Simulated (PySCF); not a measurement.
Species: trimethylselenonium, C3H9Se (charge +1).
Numbering: `[CH3:1][Se+:2]([CH3:3])[CH3:4]` (hydrogens: H5, H6, H7 on C1; H8, H9, H10 on C3; H11, H12, H13 on C4)

Cartesian coordinates in Å at the GFN2-xTB level; atoms count from 1:
```
atom  x, y, z in Å
C1    -0.408    1.630    0.356
Se2   -0.216   -0.184    1.004
C3     1.585   -0.542    0.391
C4    -1.205   -1.111   -0.378
H5    -0.127    1.682   -0.695
H6     0.232    2.281    0.949
H7    -1.444    1.939    0.485
H8     1.678   -0.284   -0.663
H9     1.800   -1.599    0.542
H10    2.279    0.049    0.987
H11   -0.852   -0.801   -1.360
H12   -1.064   -2.183   -0.248
H13   -2.262   -0.876   -0.266
```

The closed-shell SCF was solved with PySCF and density fitting under several settings on one GFN2-xTB geometry (grid level 2 and gas phase unless stated).

```
                                         settings  basis functions  SCF cycles      E (Eh)  HOMO (eV)  LUMO (eV)
                                    PBE0/pcSseg-1              137          10  -2520.3165     -14.14      -5.07
                                wB97X-D/def2-SVPD              173          11  -2520.6764     -15.88      -3.25
                                     PBE0/pcseg-1              114          10  -2520.2824     -14.15      -5.00
                LDA/ANO-RCC-VDZP, start guess sap              114          12  -2497.7849     -12.91      -6.18
               WP04/def2-SVPD, IEF-PCM chloroform              173          10  -2536.2047     -11.54      -3.44
PBE0/pcSseg-0, fitting basis def2-universal-jkfit               70           8  -2517.5900     -14.33      -5.08
```

Question: Estimate the rows for these settings: (1) LC-wPBE/pcSseg-1, fitting basis def2-universal-jkfit, energy threshold 1e-07 Eh; (2) BHandHLYP/pcSseg-1, energy threshold 1e-07 Eh.

Answer: 
| settings | basis functions | SCF cycles | E (Eh) | HOMO (eV) | LUMO (eV) |
| --- | --- | --- | --- | --- | --- |
| LC-wPBE/pcSseg-1, fitting basis def2-universal-jkfit, energy threshold 1e-07 Eh | 137 | 8 | -2520.3582 | -16.83 | -2.73 |
| BHandHLYP/pcSseg-1, energy threshold 1e-07 Eh | 137 | 8 | -2520.6477 | -15.21 | -3.98 |

Question: Over all rows, what range does the HOMO–LUMO gap span?

Answer: From 6.73 eV (LDA/ANO-RCC-VDZP, start guess sap) to 14.10 eV (LC-wPBE/pcSseg-1, fitting basis def2-universal-jkfit, energy threshold 1e-07 Eh). The functional of the narrowest has no exact exchange, that of the widest range-separated exact exchange.

Question: Compare two rows with the functional PBE0: PBE0/pcSseg-1 and PBE0/pcseg-1. Which energy is lower, and by how much?

Answer: PBE0/pcSseg-1 (137 functions) lies 0.0341 Eh or 21 kcal/mol below PBE0/pcseg-1 (114 functions).

wB97X-D ran without the empirical dispersion term, which would shift the total energy alone. Cycle counts include a coarse-grid stage where the run had one. WP04 was designed for NMR shieldings or shifts; total energies of different functionals aren't comparable. ANO-RCC sets were contracted for a scalar-relativistic Hamiltonian, but ran non-relativistically here. The species at its GFN2-xTB geometry.

Timing: 8 timed runs behind this (inputs of 13 atoms) took 3 to 30 s of wall time each (median 11 s), on one thread of Intel Xeon 6975P-C (where recorded). Of these: PBE0/pcSseg-0 NMR shielding, 3 s; PBE0/pcseg-1 NMR shielding, 7 s; LC-wPBE/pcSseg-1 NMR shielding, 12 s; PBE0/pcSseg-1 NMR shielding, 18 s; TDDFT wB97X-D/def2-SVPD, 21 s; LDA/ANO-RCC-VDZP NMR shielding, 30 s. This isn't a like-for-like benchmark. Some hosts were shared with other jobs, which can slow a run.
